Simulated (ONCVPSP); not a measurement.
Before and after: ONCV potential for americium (Am)

```
Element                 : Am
Generator               : ONCVPSP 4.0.1
Type                    : optimised norm-conserving Vanderbilt (ONCV)
Functional              : PBE
Relativity              : scalar-relativistic
Frozen core             : [Xe] 4f14 5d10
Valence charge          : 17
Reference configuration : 5f7 6s2 6p6 7s1.5 7p0.5
Partial waves           : 6s+7s: rc 2.10 bohr, ncon 5, nbas 9, qcut 4.4 1/bohr, 3 projectors, debl 0.8 Ha; 6p+7p: rc 2.35 bohr, ncon 4, nbas 7, qcut 4.6 1/bohr, 2 projectors; d scattering state at 0.4 Ha: rc 2.40 bohr, ncon 4, nbas 7, qcut 3.5 1/bohr, 2 projectors, debl 2.8 Ha; 5f: rc 1.75 bohr, ncon 4, nbas 9, qcut 9.9 1/bohr, local
Local potential         : the f channel
Core correction         : none
```

In the d channel the program set the typed energies aside and used 0.050, 2.850 Ha.

All-electron outer shells of the reference configuration (PBE, scalar-relativistic, ld1.x):

| shell | level (eV) | outermost node (bohr) | outermost maximum (bohr) |
| --- | --- | --- | --- |
| 5d | -111.97 | 0.41 | 0.75 |
| 6s | -51.67 | 0.73 | 1.26 |
| 6p | -23.70 | 0.83 | 1.52 |
| 7s | -4.40 | 1.66 | 3.39 |
| 5f | -3.35 | 0.41 | 0.96 |
| 7p | -1.33 | 2.14 | 5.06 |

Change: p: qcut 6.

Cutoffs: the cutoffs (Ha) at which the residual kinetic energy of the hardest occupied pseudo-wave falls to 1 and 0.1 mHa per electron; they do not see the model core or the augmentation charge, which bear on the density cutoff. Errors are all-electron minus pseudo energies relative to the spin-unpolarised reference configuration.

How do hardness, ghosts and transferability respond?

The potential gets neither clearly harder nor softer (39 Ha and 49 Ha → 39 Ha and 49 Ha); both files keep a bound ghost (s); the lowest positive-energy flag moves from p at 17.2 eV to p at 31.8 eV; of the 4 tests that both files solve, the error grows in 0 and shrinks in 1 by more than 15 % and 0.3 meV (median size 6.8 → 6.8 meV).

| quantity | base | changed |
| --- | --- | --- |
| cutoff, loose | 39 Ha | 39 Ha |
| cutoff, tight | 49 Ha | 49 Ha |
| loose cutoff by channel | s 22 Ha, p 6.6 Ha, f 39 Ha | s 22 Ha, p 11 Ha, f 39 Ha |
| bound ghosts | s | s |
| GHOST(+) flags under 300 eV | p at 17.2 eV, d at 120.4 eV | p at 31.8 eV, d at 120.4 eV |
| error for 5f7 6s2 6p6 7s2 7p0, meV [ΔE -1.50 eV] | +1.1 | +1.1 |
| error for 5f7 6s2 6p6 7s1 7p0, meV [ΔE 4.89 eV] | -3.5 | -3.5 |
| error for 5f7 6s2 6p6 7s0 7p0, meV [ΔE 16.77 eV] | -10 | -10 |
| error for 5f6 6s2 6p6 6d1 7s1 7p0, meV [ΔE 8.18 eV] | +50 | +38 |
| s: phases at 2.13 bohr within 0.05 rad from the reference energy up to (Ha; the scan ends near 5) | to the end of the scan | to the end of the scan |
| p: phases at 2.38 bohr within 0.05 rad from the reference energy up to (Ha; the scan ends near 5) | 0.6 | 1.1 |
| d: phases at 2.44 bohr within 0.05 rad from the reference energy up to (Ha; the scan ends near 5) | 4.1 | 4.1 |
| f: phases at 1.78 bohr within 0.05 rad from the reference energy up to (Ha; the scan ends near 5) | 1.2 | 1.2 |

 A true bound ghost makes a file unfit for plane-wave use even where its test errors are small: the radial tests pick states by their node count and pass the ghost by.

The phases are scanned on a grid, which can step over a narrow ghost, so a range of agreement may be shorter than given.

Run times: two timed runs behind this took 8.1 s of wall time each, on one thread (processor not recorded).
